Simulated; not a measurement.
Values are calculated unless marked as measured or tabulated.
All-electron atom: Mt in [Rn] 5f14 6d6 7s2 6f1 (a chosen configuration; the ground configuration is not known). Code: a radial shooting solver on a logarithmic mesh with Libxc functionals. Model: Dirac Kohn-Sham, LDA (Slater exchange, Perdew-Wang correlation), spin-unpolarised, spherical densities, finite nucleus; open shells are shared between the two j in proportion to 2j + 1; Fermi nuclear charge, rms radius 6.02 fm (estimated from 0.836 A^(1/3) + 0.57 fm).

Radial electron density D(r) = 4 pi r^2 rho(r):

```
   r/bohr * D(r) (the largest magnitude, 216, reaches the edge; | marks zero)
0.0009719 |              *
 0.001404 |                     *
 0.002029 |                             *
 0.002932 |                                      *
  0.00427 |                                             *
 0.006169 |                                                *
 0.008913 |                                             *
  0.01288 |                                         *
  0.01876 |                                            *
   0.0271 |                                                     *
  0.03916 |                                                     *
  0.05657 |                                             *
   0.0824 |                                                      *
    0.119 |                                                *
    0.172 |                                      *
   0.2485 |                                         *
    0.362 |                   *
    0.523 |                 *
   0.7556 |           *
    1.092 |     *
     1.59 | *
    2.297 |*
    3.319 *
    4.796 *
    6.985 *
    10.09 *
    14.58 *
    21.07 *
    30.69 *
```

D(r) has 6 maxima, at r = 0.00602, 0.0323, 0.0929, 0.220, 0.507, 16.2 bohr, and minima at 0.0141, 0.0566, 0.160, 0.439, 6.82 bohr, inside which lie 2.22, 10.58, 30.27, 63.67, 108.01 electrons.

The run behind this took 0.35 s of wall time on one thread of Arm Neoverse N1. The host was shared with other jobs.
